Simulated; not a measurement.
Reactions of C2H8O2Ti (`[CH3][Ti]([CH3])([OH])[OH]`).

Isolated molecules relaxed with PBE0-D4/def2-TZVP; ΔE leaves out vibrations. CCSD(T)/CBS is the MP2 limit (def2-TZVPP, def2-QZVPP) plus CCSD(T) − MP2 in def2-TZVPP, frozen cores. This one scheme is used for every species. For Ti outer-core shells are correlated without core-valence functions, which leaves a few kJ/mol of doubt a bond. Scalar relativity is left out up to krypton. One conformer a species, not always the lowest.

Question: Order these by ΔE at CCSD(T)/CBS, lowest first. (Best estimate.)
A. `[CH3][Ti]([CH3])([OH])[OH]` + HCl → `[CH3][Ti]([OH])([OH])[Cl]` + CH₄
B. `[CH3][Ti]([CH3])([OH])[OH]` + H₂O → `[CH3][Ti]([OH])([OH])[OH]` + CH₄
C. `[CH3][Ti]([CH3])([OH])[OH]` + `O=C/C=C\O` → `[CH3][Ti-]1([OH])([OH])[O]C=CC=[O+]1` + CH₄

Answer: C (-2.20 eV), A (-2.09 eV), B (-1.67 eV).

Largest T1 diagnostic: 0.023, for `[CH3][Ti-]1([OH])([OH])[O]C=CC=[O+]1`.

Wall times of runs on species here: PBE0-D4/def2-TZVP vibrational analysis (7 runs), 0.8 s to 4.5 min each. They ran on 2 to 4 threads of Arm Neoverse V2 or Intel Xeon Platinum 8259CL (where recorded). Some shared hosts; development build.
